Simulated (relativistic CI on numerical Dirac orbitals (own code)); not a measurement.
Np61+: sensitivity of the levels to the model

Base calculation: Dirac-Coulomb-Breit CI, separate exchange-only KLI orbitals for each configuration, model QED (radiative potential, 1s self-energy scaled to tabulated hydrogen-like ionisation energies), unscaled Slater integrals.

Configuration list (outside the closed core [Ar] 3d10): 4s²4p², 4s4p³, 4s²4p4d, 4p⁴, 4s²4d², 4s²4p4f, 4s4p²4d, 4s²4f², 4s4p²4f, 4p²4d², 4s²4d4f, 4p³4d, 4s4p4d², 4p²4f², 4p³4f, 4s4p4d4f. Levels of other configurations are missing.

Variants: (1) P86 correlation estimate; (2) configuration mixing switched off; (3) one mean potential for all configurations. Shifts of the energy above 4s²4p² ³P0, in eV, for the lowest level and the first level of each name with at least 55 % of one term (blank where a level changes its place among those of its configuration and J or its character, or is not in the variant):

| Level | Base | Δ(1) | Δ(2) | Δ(3) |
| --- | --- | --- | --- | --- |
| 4s²4p² ³P0 | 0.00 | 0.00 | 0.00 | 0.00 |
| 4s²4p² ³P1 | 324.17 | 0.00 | +0.25 | 0.00 |
| 4s²4p² ¹D2 | 330.11 | 0.00 | +0.65 | 0.00 |
| 4s²4p4d ³F°2 | 546.12 | +0.19 | -0.15 | -0.04 |
| 4s²4p² ³P2 | 658.93 | 0.00 | +1.81 | +0.01 |
| 4s²4p² ¹S0 | 671.89 | 0.00 | +2.46 | +0.01 |
| 4s4p³ ³D°3 | 805.11 | +0.07 | +1.98 | +0.05 |
| 4s4p³ ³P°0 | 813.12 | +0.07 | +3.78 | +0.05 |
| 4s4p³ ¹D°2 | 826.52 | +0.07 | +6.06 | +0.05 |
| 4s²4p4f ³G3 | 866.14 | -0.12 | +0.86 | -0.27 |
| 4s²4p4d ³P°0 | 896.75 | +0.18 | -2.71 | -0.04 |
| 4s²4p4d ³F°4 | 945.80 | +0.19 | +0.47 | -0.05 |
| 4s²4p4d ³D°3 | 971.01 | +0.19 | -0.28 | -0.05 |
| 4p⁴ ³P2 | 974.97 | +0.13 | +9.42 | +0.09 |
| 4s²4p4d ¹P°1 | 975.58 | +0.19 | +0.43 | -0.04 |
| 4s4p²4d ⁵D0 | 1008.62 | +0.25 | -2.92 | +0.01 |
| 4s4p²4d ³P0 | 1068.09 | +0.26 | +2.33 | 0.00 |
| 4s4p²4d ³G5 | 1088.54 | +0.25 | -0.36 | 0.00 |

At this charge energies of transitions that change n are usually good to better than 1 %, and those within a shell (Δn = 0) to a few per cent.

Ionisation energy from one configuration of each of the two ions, the ground ones as tabulated or assumed: base 4353.38 eV; P86 correlation estimate 4354.79 eV. The NIST ASD value (theoretical) is 4353 ± 12 eV.

LS names give the leading component of a level, which can be under half, so a name can repeat, a term be missing and a line seem to break the LS rules.

Run times: 4 timed runs behind this needed 1.1 to 1.6 s of wall time each, on one thread (processor not recorded).
